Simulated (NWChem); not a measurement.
BH5O; SMILES of its parts B.O

```xyz
7

B     -0.0150     0.9413     0.0000
H     -0.6004     1.2262    -1.0283
H      1.1817     1.1965     0.0000
H     -0.6004     1.2262     1.0283
O     -0.0724    -0.7311     0.0000
H      0.4104    -1.0511    -0.7739
H      0.4104    -1.0511     0.7739
```
Atoms are numbered in this order, from 1.

All runs: NWChem. Pople sets run with spherical d functions. Structure relaxed at the PBE0/def2-SVP level. B3LYP is NWChem's, with the RPA form of VWN correlation. Field at 589 nm.

**Question.** What does the run give for B3LYP/6-31G*? Quantities: isotropic polarisability (bohr³); anisotropy (bohr³).

**Answer.** 
```yaml
isotropic polarisability (bohr³): 20.4
anisotropy (bohr³): 3.8
```
